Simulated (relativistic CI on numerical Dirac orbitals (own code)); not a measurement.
# Inner-shell lines of Mc⁸¹⁺

Computed by Dirac-Coulomb-Breit CI, separate exchange-only KLI orbitals for each configuration, QED by a radiative potential, valence Slater integrals scaled by 0.9 (own radial code, finite nucleus).

Configuration list (outside the closed core [Ar]): 3d¹⁰4s²4p⁴, 3d⁹4s²4p⁵, 3d⁹4s²4p⁴4f, 3d⁹4s²4p⁴5p, 3d¹⁰4s4p⁵, 3d⁹4s4p⁵4f, 3d⁹4s4p⁵5p. Levels of other configurations are missing.

The table holds the strongest lines. The upper levels have an inner-shell vacancy. Auger decay, open to those above the ionisation limit, is not computed, and radiative decays to configurations outside the model are missing too. Absolute energies can be off by a few tenths of a per cent, and at this charge the scaling can make term splittings too narrow, so close lines can change order. LS names give the leading component, which can be well under half, for lower levels too. Brackets number the levels in order of energy.

```tsv
E (eV)	Upper	Lower	A (s⁻¹)	gA (s⁻¹)
6211.5	3d⁹4s²4p⁴4f ³D°3 [78]	3d¹⁰4s²4p⁴ ³P2 [1]	2.36e+15	1.66e+16
6213.4	3d⁹4s²4p⁴4f ¹P°1 [81]	3d¹⁰4s²4p⁴ ¹S0 [2]	2.35e+15	7.06e+15
6213.9	3d⁹4s²4p⁴4f ³P°2 [79]	3d¹⁰4s²4p⁴ ³P2 [1]	2.40e+15	1.20e+16
6215.0	3d⁹4s²4p⁴4f ³P°1 [80]	3d¹⁰4s²4p⁴ ³P2 [1]	2.38e+15	7.14e+15
6215.7	3d⁹4s4p⁵4f ³D3 [310]	3d¹⁰4s4p⁵ ³P°2 [5]	2.08e+15	1.45e+16
6217.1	3d⁹4s²4p⁴4f ³D°2 [212]	3d¹⁰4s²4p⁴ ³P1 [3]	2.33e+15	1.16e+16
6217.1	3d⁹4s4p⁵4f ¹D2 [313]	3d¹⁰4s4p⁵ ¹P°1 [6]	2.42e+15	1.21e+16
6217.9	3d⁹4s²4p⁴4f ¹F°3 [215]	3d¹⁰4s²4p⁴ ¹D2 [4]	2.38e+15	1.67e+16
6218.7	3d⁹4s²4p⁴4f ¹P°1 [216]	3d¹⁰4s²4p⁴ ¹D2 [4]	2.46e+15	7.38e+15
6219.2	3d⁹4s4p⁵4f ³S1 [311]	3d¹⁰4s4p⁵ ³P°2 [5]	2.38e+15	7.15e+15
6219.4	3d⁹4s4p⁵4f ¹P1 [315]	3d¹⁰4s4p⁵ ¹P°1 [6]	2.40e+15	7.19e+15
6220.0	3d⁹4s²4p⁴4f ³P°0 [213]	3d¹⁰4s²4p⁴ ³P1 [3]	2.41e+15	2.41e+15
6220.2	3d⁹4s4p⁵4f ³P2 [312]	3d¹⁰4s4p⁵ ³P°2 [5]	2.30e+15	1.15e+16
6220.8	3d⁹4s²4p⁴4f ¹D°2 [217]	3d¹⁰4s²4p⁴ ¹D2 [4]	2.35e+15	1.17e+16
6221.0	3d⁹4s²4p⁴4f ³D°1 [214]	3d¹⁰4s²4p⁴ ³P1 [3]	2.42e+15	7.26e+15
6224.6	3d⁹4s²4p⁴4f ³D°1 [483]	3d¹⁰4s²4p⁴ ³P0 [7]	2.44e+15	7.32e+15
6662.3	3d⁹4s²4p⁴4f ³G°3 [101]	3d¹⁰4s²4p⁴ ³P2 [1]	3.55e+14	2.49e+15
6663.8	3d⁹4s²4p⁴4f ³P°1 [102]	3d¹⁰4s²4p⁴ ³P2 [1]	2.46e+15	7.37e+15
6664.2	3d⁹4s4p⁵4f ³D1 [426]	3d¹⁰4s4p⁵ ³P°2 [5]	9.90e+14	2.97e+15
6664.8	3d⁹4s²4p⁴4f ³P°2 [103]	3d¹⁰4s²4p⁴ ³P2 [1]	2.33e+15	1.17e+16
6665.5	3d⁹4s²4p⁴4f ³D°1 [105]	3d¹⁰4s²4p⁴ ¹S0 [2]	2.30e+15	6.90e+15
6666.2	3d⁹4s²4p⁴4f ³D°3 [104]	3d¹⁰4s²4p⁴ ³P2 [1]	2.08e+15	1.46e+16
6666.6	3d⁹4s4p⁵4f ³D1 [428]	3d¹⁰4s4p⁵ ³P°2 [5]	1.45e+15	4.36e+15
6667.8	3d⁹4s²4p⁴4f ³P°0 [340]	3d¹⁰4s²4p⁴ ³P1 [3]	2.40e+15	2.40e+15
6668.4	3d⁹4s4p⁵4f ³P0 [438]	3d¹⁰4s4p⁵ ¹P°1 [6]	2.45e+15	2.45e+15
6668.8	3d⁹4s4p⁵4f ¹D2 [440]	3d¹⁰4s4p⁵ ¹P°1 [6]	1.83e+15	9.15e+15
6669.5	3d⁹4s4p⁵4f ³D1 [441]	3d¹⁰4s4p⁵ ¹P°1 [6]	1.89e+15	5.67e+15
6670.6	3d⁹4s4p⁵4f ³D3 [432]	3d¹⁰4s4p⁵ ³P°2 [5]	2.34e+15	1.64e+16
6671.0	3d⁹4s²4p⁴4f ³P°1 [341]	3d¹⁰4s²4p⁴ ³P1 [3]	1.98e+15	5.93e+15
6671.0	3d⁹4s4p⁵4f ³P2 [433]	3d¹⁰4s4p⁵ ³P°2 [5]	2.15e+15	1.08e+16
6671.3	3d⁹4s²4p⁴4f ¹F°3 [343]	3d¹⁰4s²4p⁴ ¹D2 [4]	2.44e+15	1.71e+16
6673.8	3d⁹4s²4p⁴4f ³D°2 [342]	3d¹⁰4s²4p⁴ ³P1 [3]	2.22e+15	1.11e+16
6675.3	3d⁹4s²4p⁴4f ¹P°1 [344]	3d¹⁰4s²4p⁴ ¹D2 [4]	1.99e+15	5.97e+15
6675.4	3d⁹4s4p⁵4f ³P2 [445]	3d¹⁰4s4p⁵ ¹P°1 [6]	6.03e+14	3.01e+15
6676.4	3d⁹4s²4p⁴4f ¹D°2 [345]	3d¹⁰4s²4p⁴ ¹D2 [4]	2.25e+15	1.12e+16
```

The calculation behind this needed 1.8 s of wall time on one thread (processor not recorded).
